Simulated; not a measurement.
Calculated with an electronic-structure code (gas phase, PBE0-D4/def2-TZVP geometries, no zero-point term in ΔE). CCSD(T)/CBS is the MP2 limit (def2-TZVPP, def2-QZVPP) plus CCSD(T) − MP2 in def2-TZVPP, frozen cores. DFT in def2-TZVPP. B3LYP here is the variant with VWN-RPA as its local correlation; programs differ in this. HSE06 is defined as in plane-wave codes. def2 core potentials past Kr. For Ga, Se, Sn outer-core shells are correlated without core-valence functions, which leaves a few kJ/mol of doubt a bond. Scalar relativity is left out up to krypton. Each species was taken in one conformer, which may not be the lowest.

`[Cl][Sn]([Cl])([Cl])[SeH]` + `[CH3][GaH][Cl]` → `[CH3][Ga]([Cl])[SeH]` + `[Cl][SnH]([Cl])[Cl]`  (formal exchange of groups at the Se–Sn bond)

```json
{"level": "LDA (SPW92)", "ΔE (kcal/mol)": "-8.5", "difference from CCSD(T)/CBS": "-1.0"}
{"level": "PBE-D4", "ΔE (kcal/mol)": "-7.3", "difference from CCSD(T)/CBS": "0.2"}
{"level": "revPBE-D4", "ΔE (kcal/mol)": "-6.8", "difference from CCSD(T)/CBS": "0.7"}
{"level": "BLYP-D4", "ΔE (kcal/mol)": "-6.2", "difference from CCSD(T)/CBS": "1.3"}
{"level": "B97M-V", "ΔE (kcal/mol)": "-7.7", "difference from CCSD(T)/CBS": "-0.2"}
{"level": "PBE0-D4", "ΔE (kcal/mol)": "-8.0", "difference from CCSD(T)/CBS": "-0.5"}
{"level": "B3LYP-D4", "ΔE (kcal/mol)": "-7.0", "difference from CCSD(T)/CBS": "0.5"}
{"level": "r2SCANh-D4", "ΔE (kcal/mol)": "-8.3", "difference from CCSD(T)/CBS": "-0.8"}
{"level": "HSE06-D4", "ΔE (kcal/mol)": "-8.0", "difference from CCSD(T)/CBS": "-0.5"}
{"level": "BHLYP-D4", "ΔE (kcal/mol)": "-7.8", "difference from CCSD(T)/CBS": "-0.3"}
{"level": "CAM-B3LYP-D4", "ΔE (kcal/mol)": "-7.9", "difference from CCSD(T)/CBS": "-0.4"}
{"level": "ωB97X-V", "ΔE (kcal/mol)": "-8.2", "difference from CCSD(T)/CBS": "-0.7"}
{"level": "ωB97M-V", "ΔE (kcal/mol)": "-7.8", "difference from CCSD(T)/CBS": "-0.3"}
{"level": "B2PLYP", "ΔE (kcal/mol)": "-8.2", "difference from CCSD(T)/CBS": "-0.7"}
{"level": "PBE-QIDH", "ΔE (kcal/mol)": "-8.9", "difference from CCSD(T)/CBS": "-1.4"}
{"level": "PBE", "ΔE (kcal/mol)": "-7.7", "difference from CCSD(T)/CBS": "-0.2"}
{"level": "revPBE", "ΔE (kcal/mol)": "-7.6", "difference from CCSD(T)/CBS": "-0.1"}
{"level": "BLYP", "ΔE (kcal/mol)": "-7.2", "difference from CCSD(T)/CBS": "0.3"}
{"level": "r2SCAN", "ΔE (kcal/mol)": "-8.2", "difference from CCSD(T)/CBS": "-0.7"}
{"level": "PBE0", "ΔE (kcal/mol)": "-8.5", "difference from CCSD(T)/CBS": "-1.0"}
{"level": "B3LYP", "ΔE (kcal/mol)": "-7.9", "difference from CCSD(T)/CBS": "-0.4"}
{"level": "r2SCANh", "ΔE (kcal/mol)": "-8.5", "difference from CCSD(T)/CBS": "-1.0"}
{"level": "HSE06", "ΔE (kcal/mol)": "-8.4", "difference from CCSD(T)/CBS": "-0.9"}
{"level": "BHLYP", "ΔE (kcal/mol)": "-8.7", "difference from CCSD(T)/CBS": "-1.2"}
{"level": "CAM-B3LYP", "ΔE (kcal/mol)": "-8.4", "difference from CCSD(T)/CBS": "-0.9"}
{"level": "LC-ωPBE", "ΔE (kcal/mol)": "-8.9", "difference from CCSD(T)/CBS": "-1.4"}
{"level": "RPA@PBE/def2-TZVPP", "ΔE (kcal/mol)": "-9.0", "difference from CCSD(T)/CBS": "-1.5"}
{"level": "MP2/def2-SVP", "ΔE (kcal/mol)": "-8.9", "difference from CCSD(T)/CBS": "-1.4"}
{"level": "CCSD/def2-SVP", "ΔE (kcal/mol)": "-9.1", "difference from CCSD(T)/CBS": "-1.6"}
{"level": "CCSD(T)/def2-SVP", "ΔE (kcal/mol)": "-9.0", "difference from CCSD(T)/CBS": "-1.5"}
{"level": "HF/def2-TZVPP", "ΔE (kcal/mol)": "-9.5", "difference from CCSD(T)/CBS": "-2.0"}
{"level": "MP2/def2-TZVPP", "ΔE (kcal/mol)": "-8.5", "difference from CCSD(T)/CBS": "-1.0"}
{"level": "SCS-MP2/def2-TZVPP", "ΔE (kcal/mol)": "-8.6", "difference from CCSD(T)/CBS": "-1.1"}
{"level": "CCSD/def2-TZVPP", "ΔE (kcal/mol)": "-9.5", "difference from CCSD(T)/CBS": "-2.0"}
{"level": "CCSD(T)/def2-TZVPP", "ΔE (kcal/mol)": "-9.3", "difference from CCSD(T)/CBS": "-1.8"}
{"level": "HF/def2-QZVPP", "ΔE (kcal/mol)": "-9.0", "difference from CCSD(T)/CBS": "-1.5"}
{"level": "MP2/def2-QZVPP", "ΔE (kcal/mol)": "-7.3", "difference from CCSD(T)/CBS": "0.2"}
{"level": "SCS-MP2/def2-QZVPP", "ΔE (kcal/mol)": "-7.5", "difference from CCSD(T)/CBS": "0.0"}
{"level": "MP2/CBS(def2)", "ΔE (kcal/mol)": "-6.7", "difference from CCSD(T)/CBS": "0.8"}
{"level": "CCSD/CBS(def2)", "ΔE (kcal/mol)": "-7.7", "difference from CCSD(T)/CBS": "-0.2"}
{"level": "CCSD(T)/CBS", "ΔE (kcal/mol)": "-7.5", "difference from CCSD(T)/CBS": "0"}
```

Largest T1 diagnostic among the species: 0.011.

At CCSD(T), def2-SVP lies −1.5 kcal/mol from the extrapolated value and def2-TZVPP −1.8 kcal/mol. The D4 term adds +0.8 kcal/mol with B3LYP and +0.5 kcal/mol with PBE0; it sums over pairs of atoms, weighted by their polarisabilities, and B3LYP, whose exchange is more repulsive, gets the larger term. From BLYP to BHLYP (50 % exact exchange), in def2-TZVPP and without D4, ΔE moves by −1.5 kcal/mol.

CCSD(T)/CBS has its own doubt, a few kJ/mol and more with outer-core shells, so smaller differences from it don't rank the levels.

Wall times of runs on species here (5 to 8 atoms): BLYP-D4/def2-TZVPP single point (4 runs), 1.3 to 2.4 s each; LC-wPBE/def2-TZVPP single point (4 runs), 1.8 to 3.1 s each; CAM-B3LYP-D4/def2-TZVPP single point (4 runs), 2.5 to 5.5 s each; B97M-V/def2-TZVPP single point (4 runs), 4.9 to 9 s each; MP2/def2-QZVPP single point (4 runs), 7.5 to 17 s each; PBE0-D4/def2-TZVP vibrational analysis (4 runs), 54 s to 2.4 min each. They ran on 2 to 4 threads of Arm Neoverse V2 or Intel Xeon Platinum 8488C (where recorded). Some hosts were shared, and the program was a development build.
